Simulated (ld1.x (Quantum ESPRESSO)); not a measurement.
## Ba (Z = 56): RRKJ pseudisation with PBE, scalar-relativistic reference atom.

| Item | Value |
| --- | --- |
| Element | Ba |
| Generator | ld1.x (Quantum ESPRESSO) 7.5 |
| Type | norm-conserving RRKJ (Kleinman–Bylander form) |
| Functional | PBE |
| Relativity | scalar-relativistic |
| Frozen core | [Xe] |
| Valence charge | 2 |
| Reference configuration | 5d1 6s1 6p0 |
| Partial waves | 6p (bound, empty): rc 3.50 bohr; 5d (bound): rc 3.15 bohr; 6s (bound): rc 4.20 bohr |
| Local potential | the s channel |
| Core correction | none |

All-electron outer shells of the reference configuration (PBE, scalar-relativistic, ld1.x):

| shell | level (eV) | outermost node (bohr) | outermost maximum (bohr) |
| --- | --- | --- | --- |
| 5s | -32.42 | 0.80 | 1.47 |
| 5p | -17.58 | 0.86 | 1.67 |
| 6s | -2.79 | 1.98 | 4.26 |
| 5d | -1.35 | 1.00 | 2.58 |
| 6p | -1.01 | 2.39 | 5.75 |

Question: Does the generator finish with these settings?

Answer: No. ld1.x (Quantum ESPRESSO) 7.5 stopped with "compute_chi: n is too large": the Bessel-function wave could not be built (negative determinant in compute_phi), and the routine for χ then failed on it.

Run time: the calculation behind this lasted 0.11 s of wall time on one thread (processor not recorded).
